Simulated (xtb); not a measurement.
xtb input:

```bash
xtb mol.xyz --gfn 2 --ohess tight --chrg 0 --uhf 1
```
mol.xyz:
```
17

C      2.79610126    -0.28250641     0.06313922
C      1.54883475     0.17716546    -0.71116016
C      0.66724222     1.03683685     0.21392324
C     -0.53201552     0.70631636     0.76213986
C     -1.23206323    -0.63303414     0.66100975
C     -2.50010246    -0.50764210    -0.27367436
H      3.40222643    -0.80427192    -0.65407142
H      3.37859686     0.64065136     0.33903030
H      1.82840540     0.79927305    -1.54300738
H      0.98957644    -0.65930735    -1.09497003
H      1.01758412     2.03030031     0.38318714
H     -1.03089012     1.41370830     1.37488039
H     -1.53036921    -0.93243061     1.63383471
H     -0.60282899    -1.39375865     0.25124065
H     -3.13746201     0.25268510     0.19986826
H     -2.17435927    -0.24347158    -1.23041859
H     -2.95351959    -1.44500941    -0.32866274
```

**Question.** Which total energy does the run end on?

**Answer.** -18.33665 Eh (GFN2-xTB). The optimisation of this cis-hex-3-en-1-yl radical stops on a saddle point, not a minimum: the Hessian has one imaginary mode, 55i cm⁻¹.
